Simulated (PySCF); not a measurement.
Job file and geometry (Å, from GFN2-xTB) of an NMR shielding run on SMILES [C@]12([AsH]C[SiH3])C[C@H]1C2, C$_{5}$H$_{11}$AsSi, PySCF, GIAO PBE0/pcSseg-1 NMR shielding, non-relativistic, gas phase; density fitting, a coarse starting grid and PySCF grid level 2 are the driver's defaults:

```
$ OMP_NUM_THREADS=1 python probes_run.py task.json out

{"job": {"kind": "nmr", "xc": "PBE0", "basis": "pcSseg-1"}, "charge": 0, "multiplicity": 1}
Si    -3.316994    -0.452712     0.533307
C     -1.617724     0.360682     0.292369
As    -0.125571    -0.728911     1.018642
C      1.264404     0.113094    -0.024525
C      1.674936    -0.000291    -1.468040
C      2.662802    -0.258116    -0.381729
C      2.415041     0.998619     0.375920
H     -3.528992    -0.726700     1.960371
H     -3.368867    -1.710013    -0.223211
H     -4.354877     0.461202     0.041198
H     -1.597217     1.325127     0.807819
H     -1.431855     0.557910    -0.765520
H     -0.301624    -1.840132     0.010230
H      1.780728     0.898563    -2.068342
H      1.306160    -0.856134    -2.025921
H      3.286653    -1.103269    -0.176790
H      2.688010     1.017529     1.427108
H      2.556229     1.949870    -0.128450
```

Q: What does the program print?

A: 
```
coarse grid: 66840 points
cycle   1  E = -2721.4713523602  dE =  1.781e-02  |g| = 7.731e-01  |ddm| = 3.982e+00
cycle   2  E = -2721.4485067908  dE =  2.285e-02  |g| = 6.989e-01  |ddm| = 9.208e-01
cycle   3  E = -2721.5191068273  dE = -7.060e-02  |g| = 1.458e-01  |ddm| = 6.907e-01
cycle   4  E = -2721.5241318830  dE = -5.025e-03  |g| = 4.130e-02  |ddm| = 1.918e-01
cycle   5  E = -2721.5244912972  dE = -3.594e-04  |g| = 1.110e-02  |ddm| = 4.497e-02
cycle   6  E = -2721.5245219487  dE = -3.065e-05  |g| = 2.182e-03  |ddm| = 1.441e-02
cycle   7  E = -2721.5245229471  dE = -9.983e-07  |g| = 7.820e-04  |ddm| = 2.711e-03
final grid: 140136 points
cycle   8  E = -2721.5245132814  dE =  3.254e-08  |g| = 1.119e-03  |ddm| = 3.551e-03
cycle   9  E = -2721.5245129183  dE =  3.632e-07  |g| = 1.648e-03  |ddm| = 2.623e-03
cycle  10  E = -2721.5245135868  dE = -6.685e-07  |g| = 1.227e-04  |ddm| = 1.547e-03
cycle  11  E = -2721.5245135904  dE = -3.605e-09  |g| = 1.281e-05  |ddm| = 1.407e-04
cycle  12  E = -2721.5245135904  dE = -2.001e-11  |g| = 5.816e-06  |ddm| = 2.149e-05
converged SCF energy = -2721.5245135904

GIAO shielding tensors (ppm)
atom      isotropic    diamagn.    paramagn.     s11        s22        s33       span
  0 Si     421.420     878.620    -457.200    391.093    403.333    469.834     78.741
  1 C      182.353     253.308     -70.955    172.469    180.258    194.333     21.864
  2 As    1481.545    2873.833   -1392.288   1340.286   1511.785   1592.565    252.279
  3 C      175.006     244.000     -68.994    144.658    177.882    202.478     57.821
  4 C      147.604     250.934    -103.330    117.886    147.761    177.166     59.280
  5 C      179.149     264.034     -84.885    153.998    189.697    193.752     39.754
  6 C      151.396     253.376    -101.980    130.564    146.437    177.186     46.622
  7 H       27.697      28.109      -0.411     23.845     26.178     33.069      9.225
  8 H       27.822      28.375      -0.552     23.837     26.547     33.083      9.246
  9 H       27.430      27.535      -0.105     23.641     24.869     33.778     10.137
 10 H       30.798      31.814      -1.016     24.954     29.429     38.010     13.056
 11 H       30.163      33.350      -3.187     23.271     30.753     36.465     13.194
 12 H       27.912      31.839      -3.926     20.394     25.810     37.533     17.139
 13 H       31.056      30.624       0.432     25.996     27.481     39.691     13.695
 14 H       30.476      32.153      -1.677     24.765     27.068     39.596     14.831
 15 H       29.826      34.548      -4.722     24.895     26.067     38.517     13.622
 16 H       30.433      31.576      -1.143     24.518     26.660     40.121     15.603
 17 H       31.260      30.871       0.389     25.870     27.772     40.139     14.269
```

Relativistic effects, spin–orbit coupling among them, are left out; they matter for As and for the light atoms bonded to it.

Size and cost of the density-fitted run: 205 basis functions, 72 s wall time on 1 thread of an Arm Neoverse N1, shared host; peak memory 0.85 GiB.
